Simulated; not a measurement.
Molecular dynamics of C3H8OSi

The input (input.yaml):

```yaml
crystal:
  periodic: [false, false, false]
  atoms:
    - { symbol: C, position_ang: [-1.86434, 0.357236, 0.307356] }
    - { symbol: Si, position_ang: [-0.104774, -0.217718, 0.435382] }
    - { symbol: O, position_ang: [0.103989, -1.094753, 1.883422] }
    - { symbol: C, position_ang: [0.872765, -0.575161, -1.075093] }
    - { symbol: C, position_ang: [1.252248, 0.755081, -0.32402] }
    - { symbol: H, position_ang: [-2.12922, 1.019741, 1.143044] }
    - { symbol: H, position_ang: [-2.561941, -0.491748, 0.313561] }
    - { symbol: H, position_ang: [-2.011218, 0.913041, -0.628766] }
    - { symbol: H, position_ang: [1.09672, -1.358881, 1.849879] }
    - { symbol: H, position_ang: [0.425607, -0.449844, -2.067496] }
    - { symbol: H, position_ang: [1.651612, -1.346216, -1.07735] }
    - { symbol: H, position_ang: [1.033689, 1.683874, -0.862502] }
    - { symbol: H, position_ang: [2.255265, 0.770647, 0.117484] }
magnetization:
  spin_polarized: true
basis:
  gaussian: { orbitals: STO-3G }
hamiltonian:
  xc: lda
md:
  timestep: 1.0
  n_steps: 400
  ensemble: nvt_langevin
  temperature: 2000.0
  initial_velocities: maxwell_boltzmann
  seed: 935945
  friction: 0.001
  temperature_schedule:
    - { n_steps: 100, end_temperature: 2000.0 }
    - { n_steps: 300, end_temperature: 4000.0 }
```

Command:

```bash
$ dft run input.yaml --threads 1 --pin off --max-ram 2048MiB --backend cpu --events-out ev --progress --plain --runs-dir out
```

It starts from a relaxed structure.

Output, in part (step lines, the closing report, with atoms numbered from 0):

```
md step     0: t =     0.00 fs  T =  1846.2 K (target 2000.0 K)  F+E_penalty+E_count = -12929.21914423 eV  E_kin = 3.102240 eV  (24 SCF iters)
md step     1: t =     1.00 fs  T =  1661.1 K (target 2000.0 K)  F+E_penalty+E_count = -12928.86190982 eV  E_kin = 2.791249 eV  (26 SCF iters)
md step     2: t =     2.00 fs  T =  1356.2 K (target 2000.0 K)  F+E_penalty+E_count = -12928.27933797 eV  E_kin = 2.278881 eV  (26 SCF iters)
md step     3: t =     3.00 fs  T =  1231.3 K (target 2000.0 K)  F+E_penalty+E_count = -12928.14460425 eV  E_kin = 2.069014 eV  (27 SCF iters)
md step     4: t =     4.00 fs  T =  1284.3 K (target 2000.0 K)  F+E_penalty+E_count = -12928.09581408 eV  E_kin = 2.158187 eV  (26 SCF iters)
md step     5: t =     5.00 fs  T =  1082.5 K (target 2000.0 K)  F+E_penalty+E_count = -12927.78324382 eV  E_kin = 1.819041 eV  (27 SCF iters)
md step     6: t =     6.00 fs  T =   832.5 K (target 2000.0 K)  F+E_penalty+E_count = -12927.35692140 eV  E_kin = 1.398965 eV  (27 SCF iters)
md step     7: t =     7.00 fs  T =   719.5 K (target 2000.0 K)  F+E_penalty+E_count = -12927.10402859 eV  E_kin = 1.209011 eV  (27 SCF iters)
[... lines left out ...]
md step   397: t =   397.00 fs  T =  1312.1 K (target 3976.7 K)  F+E_penalty+E_count = -12927.47718799 eV  E_kin = 2.204839 eV  (27 SCF iters)
md step   398: t =   398.00 fs  T =  1234.2 K (target 3983.3 K)  F+E_penalty+E_count = -12927.26035772 eV  E_kin = 2.073965 eV  (26 SCF iters)
md step   399: t =   399.00 fs  T =  1158.4 K (target 3990.0 K)  F+E_penalty+E_count = -12927.19729007 eV  E_kin = 1.946549 eV  (27 SCF iters)
md step   400: t =   400.00 fs  T =  1282.4 K (target 3996.7 K)  F+E_penalty+E_count = -12927.40049751 eV  E_kin = 2.154900 eV  (27 SCF iters)
Total energy: -12927.40052192 eV, -475.0732066738 hartree
Atom 0 at     2.012120    -1.394849     1.958720 Å, force    -1.520242    -3.852940    -4.033805 eV/Å
Atom 1 at     0.644031    -0.565433     1.057602 Å, force     2.149928     1.177934    -3.051493 eV/Å
Atom 2 at    -0.622038    -0.293640     2.096243 Å, force    -1.375185     0.316471     2.623626 eV/Å
Atom 3 at     1.367785     0.392202    -0.472856 Å, force     0.409187     1.837549    -1.079169 eV/Å
Atom 4 at     0.852780    -1.079952    -0.765177 Å, force    -0.459494     1.580639     0.680849 eV/Å
Atom 5 at     1.615845    -2.278982     2.532867 Å, force     0.746315     0.911877    -0.299792 eV/Å
Atom 6 at     2.693934    -0.816839     2.463508 Å, force     2.068125     1.819242     1.906414 eV/Å
Atom 7 at     2.505177    -1.797785     0.981708 Å, force    -0.103888     0.252628     2.409089 eV/Å
Atom 8 at    -0.217684    -0.440056     3.093879 Å, force    -0.566582     0.288111    -2.565505 eV/Å
Atom 9 at     2.461296     0.726989    -0.743465 Å, force    -1.746565    -1.300630     1.257455 eV/Å
Atom 10 at     0.774672     1.108543    -1.186567 Å, force     0.491245    -1.197614     2.151437 eV/Å
Atom 11 at     1.675686    -1.806825    -0.821040 Å, force    -0.406001    -0.317179    -0.754408 eV/Å
Atom 12 at     0.146349    -0.916674    -1.618376 Å, force     0.313158    -1.516088     0.755303 eV/Å
Dipole moment:     0.064965    -0.099385     0.297765 e Å
```

The steps, from the saved trajectory:

```
time (fs)  T (K)  potential energy less start (eV)
        0   1846                             0.000
       13   1188                             1.322
       26    751                             2.109
       39   1134                             1.455
       52   1113                             1.521
       65   1022                             1.840
       78   1116                             1.585
       91   1241                             1.427
      104   1181                             1.487
      117   1114                             1.334
      130    961                             1.571
      143   1011                             1.738
      156   1127                             1.598
      169   1306                             1.353
      182   1166                             1.665
      195   1022                             1.999
      208   1415                             1.277
      221    932                             1.837
      234   1166                             1.733
      247   1288                             1.399
      260   1219                             1.717
      273   1198                             1.702
      286   1226                             1.745
      299   1333                             1.714
      312   1477                             1.524
      325   1438                             1.327
      338    914                             2.220
      351   1347                             1.522
      364   1384                             1.458
      377   1333                             1.459
      390   1233                             1.701
```

The run went to its last step. The schedule's set-point averaged 3333 K over the second half and the system 1268 K, so it lags behind the ramp. A run of 0.4 ps of so small a system gives no equilibrium averages. Limits of this set-up: minimal basis.

The same pairs are bonded in the first frame and the last. Pairs count as bonded within 1.25 times the sum of covalent radii (0.12 Å more for H–H).

Last frame:

```xyz
13
Properties=species:S:1:pos:R:3
C 2.012 -1.395 1.959
Si 0.644 -0.565 1.058
O -0.622 -0.294 2.096
C 1.368 0.392 -0.473
C 0.853 -1.080 -0.765
H 1.616 -2.279 2.533
H 2.694 -0.817 2.463
H 2.505 -1.798 0.982
H -0.218 -0.440 3.094
H 2.461 0.727 -0.744
H 0.775 1.109 -1.187
H 1.676 -1.807 -0.821
H 0.146 -0.917 -1.618
```

The run took 16 min on 1 thread of Arm Neoverse V1, on a shared host, peak memory 0.1 GiB.
